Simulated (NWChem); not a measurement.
System: AlH4OF; SMILES of its parts O.[F][AlH2]

The following NWChem deck was run.

```
start job
memory heap 200 mb stack 900 mb global 1100 mb
geometry units angstroms
  Al     0.691948    -0.216449     0.036932
  H      1.450695    -0.322727     1.425106
  H      1.431286     0.044885    -1.352358
  F     -0.770281    -1.081226    -0.066935
  O     -0.436612     1.450195     0.134685
  H     -1.315806     1.036854     0.080629
  H     -0.361575     2.048397    -0.621035
end
basis spherical
  Al library def2-svp
  H library def2-svp
  F library def2-svp
  O library def2-svp
end
dft
  xc becke88 lyp
  iterations 150
end
driver
  maxiter 120
end
task dft optimize
task dft freq
```

The level has its own optimisation; frequencies are unscaled.

Question: What results follow from this input? (BLYP/def2-SVP.) Quantities: r Al–F (Å); r Al–O (Å); highest harmonic frequency (cm⁻¹); lowest (cm⁻¹); zero-point energy (kcal/mol); dipole (D).

Answer: 
| Quantity | Value |
|---|---|
| r Al–F (Å) | 1.719 |
| r Al–O (Å) | 2.050 |
| highest harmonic frequency (cm⁻¹) | 3682 |
| lowest (cm⁻¹) | 164 |
| zero-point energy (kcal/mol) | 25.4 |
| dipole (D) | 4.01 |
